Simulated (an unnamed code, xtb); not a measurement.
## Relative energy of two structures of C3H9AlO2

Structure a: `C[O][Al]([CH3])[CH2]O`, a singlet. Structure b: a singlet given by its coordinates. Both are isolated molecules in the gas phase, relaxed with PBE0-D3(BJ)/def2-SVP; the shapes shown needn't be the lowest conformers.

a (Å):

```
atom    x (Å)    y (Å)    z (Å)
   C   0.4607  -0.1377  -1.0437
   C   0.6643   2.1644   2.1026
   C  -2.7658   1.3847   1.3805
  Al  -0.8118   1.3355   1.1339
   O  -0.5652   0.3667  -0.2571
   O  -3.3907   0.4147   0.5612
   H   0.3662   0.2152  -2.0865
   H   1.4648   0.1587  -0.6840
   H   0.4304  -1.2419  -1.0684
   H   0.3348   2.6409   3.0394
   H   1.4462   1.4295   2.3572
   H   1.1490   2.9432   1.4893
   H  -3.1653   2.4042   1.1797
   H  -3.0360   1.1942   2.4378
   H  -2.7602   0.1717  -0.1281
```

b (Å):

```xyz
15

C    -0.6810   -1.2039   -0.5953
C    -1.1535    1.0241   -1.5950
C    -0.2491    2.0201    1.5042
Al    0.1446    1.8771   -0.3981
O    -0.1964    0.0378   -1.0403
O     1.6205    2.5568   -0.9446
H     0.1618   -1.7605   -0.1621
H    -1.4630   -1.0757    0.1736
H    -1.0977   -1.7730   -1.4425
H    -2.1624    0.8133   -1.2038
H    -1.1489    0.9557   -2.6926
H    -0.5110    3.0536    1.7851
H    -1.0887    1.3764    1.8137
H     0.6298    1.7402    2.1079
H     1.8940    2.5987   -1.8613
```

Close contacts (Å): C1–O5 1.41, C2–Al4 1.96, C2–O5 1.48, C3–Al4 1.95, Al4–O5 1.98, Al4–O6 1.71, C1–H7 1.10, C1–H8 1.10, C1–H9 1.10, C2–H10 1.10, C2–H11 1.10, C3–H12 1.10, C3–H13 1.10, C3–H14 1.10, O6–H15 0.96.

Task: Estimate which is lower in electronic energy at CCSD(T)/def2-SVP + ΔMP2/def2-TZVPP, and by roughly how much.

Result: The CCSD(T)/def2-SVP + ΔMP2/def2-TZVPP calculation puts structure b lower, by 9.6 kcal/mol.

How the difference moves with the method:

| level | geometry | E(b) − E(a) (kcal/mol) | departure from the last row (kcal/mol) | job, with rough time for the two |
| --- | --- | --- | --- | --- |
| PBE0-D3(BJ)/def2-SVP | PBE0-D3(BJ)/def2-SVP | −7.4 | +2.2 | optimisation, 5.6 min |
| HF/def2-SVP | PBE0-D3(BJ)/def2-SVP | −8.1 | +1.5 | part of the CCSD(T) run |
| MP2/def2-SVP | PBE0-D3(BJ)/def2-SVP | −11.1 | −1.5 | part of the CCSD(T) run |
| CCSD(T)/def2-SVP | PBE0-D3(BJ)/def2-SVP | −10.4 | −0.7 | single point |
| CCSD(T)/def2-SVP + ΔMP2/def2-TZVPP | PBE0-D3(BJ)/def2-SVP | −9.6 |  | single point, 3.2 min |

The levels shown agree on the order. The largest departure from CCSD(T)/def2-SVP + ΔMP2/def2-TZVPP is that of PBE0-D3(BJ)/def2-SVP, 2.2 kcal/mol. Levels run at GFN2-xTB geometries aren't shown. The last row adds to CCSD(T) the change of the MP2 difference between the two basis sets, here +0.7 kcal/mol.

With thermal terms from frequencies at re-optimised GFN2-xTB minima (ideal gas, soft modes damped towards free rotors, one conformer each, 298.15 K, 1 atm): on the last row, ΔE + ΔZPE = −9.3, ΔH = −9.7, ΔG = −8.1 kcal/mol.

The correlated steps freeze 10 core orbitals. Codes used: unnamed code, xtb 6.7.1; the last row on 2 threads of AMD EPYC (Zen 3) on a shared host.

Wall times with 15 atoms in the input: unnamed code (10 runs), 0.57 s to 3.1 min each. They ran on 2 threads of AMD EPYC (Zen 3). The times give a sense of scale. The machines were shared, so the times are rough. The unnamed code was a development build.
